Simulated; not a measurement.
Molecule: 1-methylsilylpropan-2-one, C4H10OSi (charge 0, singlet). SMILES: C(C(=O)C)[SiH2]C
Coordinates optimised at B3LYP-D3(BJ)/def2-TZVP:
```xyz
16

C      2.3071    -0.4258     0.2189
Si     1.1119     0.3991    -0.9550
C     -0.4197     1.0303    -0.0218
C     -1.1798    -0.1115     0.5932
C     -2.3312    -0.6715    -0.2115
O     -0.8648    -0.5806     1.6661
H      3.1546    -0.8535    -0.3200
H      2.6923     0.2922     0.9453
H      1.8084    -1.2228     0.7724
H      1.7372     1.5614    -1.6330
H      0.6599    -0.5540    -2.0007
H     -1.0374     1.5997    -0.7191
H     -0.0628     1.6912     0.7703
H     -3.1368     0.0665    -0.2548
H     -2.7007    -1.5845     0.2492
H     -2.0220    -0.8672    -1.2408
```
Charge 0, spin multiplicity 1.

Quantity: vertical triplet-singlet gap, E(triplet) - E(singlet), in eV. Set-up: dispersion terms only where a functional's name holds one; non-relativistic; no spin-orbit coupling; each state is the SCF solution reached for its charge and spin; UHF or UKS for open shells; six Cartesian d functions in 6-31G* and its kin unless marked 5d; 6-311+G** with 5d, 6d on Na to Ar. Ab initio and DFT rows: single points at B3LYP-D3(BJ) geometries. Levels can end on unlike triplets.

```
level             program  vertical triplet-singlet gap, E(triplet) - E(singlet) (eV)
----------------  -------  ----------------------------------------------------------
B3LYP/STO-3G      unnamed                                                        3.53
B3LYP/3-21G       unnamed                                                        3.87
B3LYP/6-31G*      unnamed                                                        3.94
B3LYP/6-311+G**   unnamed                                                        3.91
B3LYP/def2-TZVPD  unnamed                                                        3.90
```

No value to compare with is used here. The 4 habitual levels span 3.53 (B3LYP/STO-3G) to 3.94 eV (B3LYP/6-31G*); B3LYP/def2-TZVPD gives 3.90.

The sets are all those run for this method; left out are runs that failed, that the program found above a lower state of the same kind, or whose <S^2> lies over 0.5 above the pure value.
